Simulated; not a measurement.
ClCs, triplet, at the geometry of the source list (a higher spin typed on purpose: for a closed-shell molecule this is an excited state) (core potentials on Cs).

Here is a job for the program.
Input:
```yaml
crystal:
  periodic: [false, false, false]
  atoms:
    - {symbol: Cs, position_ang: [-0.89640000, -0.79160000, -0.84180000]}
    - {symbol: Cl, position_ang: [0.89640000, 0.79160000, 0.84180000]}
basis:
  gaussian:
    orbitals: def2-SV_P_.json
hamiltonian:
  xc: {name: SVWN5}
magnetization: {spin_polarized: true, initial_magnetization: 2}
```
The basis file holds def2-SV(P) in the JSON format of the Basis Set Exchange.

What does this run give for the number of basis functions, <S^2>, total energy?


The number of basis functions is 42, the <S^2> comes out as 2.001 and the total energy is -478.5580 Eh.
